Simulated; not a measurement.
Ionisation ladder of uranium, from U88+ to U91+. Each ion is in the ground configuration listed by NIST, and IE = E(next ion) - E(this ion), with E = 0 for the bare nucleus. Method: Dirac Kohn-Sham, PBE, spin-unpolarised, spherical densities, finite nucleus; Fermi nuclear charge, rms radius 5.8571 fm; computed with a radial shooting solver on a logarithmic mesh with Libxc functionals.

| species | configuration | E (hartree) | IE, Delta-SCF (eV) | -e(HOMO) (eV) | HOMO | IE, NIST (eV) | kind | error (eV) |
|---|---|---|---|---|---|---|---|---|
| U88+ | [He] 2s2 | -12041.2787 | 32506 | 32300 | 2s1/2 | 32400 | theory | +105.9 |
| U89+ | [He] 2s1 | -10846.7101 | 32909 | 32710 | 2s1/2 | 32837 | theory | +72.1 |
| U90+ | [He] | -9637.3404 | 130320 | 129459 | 1s1/2 | 129570 | theory | +749.8 |
| U91+ | 1s1 | -4848.1810 | 131926 | 131167 | 1s1/2 | 131816.2 | theory | +109.5 |

Reference values: NIST Atomic Spectra Database (exp. = measured, semi-emp. = semi-empirical, theory = theoretical value adopted there). Errors are taken from the NIST values before rounding. The ionisation energy per charge of the ion left behind rises most, in proportion, at U90+ ([He]), from 365.65 to 1432.1 eV. Spin polarisation and multiplet splitting are left out, so open shells lie too high by an amount that depends on their filling.

Beside tabulated values, note that spin-unpolarised runs miss the spin-polarisation part of the exchange energy of open shells.

Cost: 4 timed runs behind this needed 0.02 to 0.03 s of wall time each, on one thread (processor not recorded).
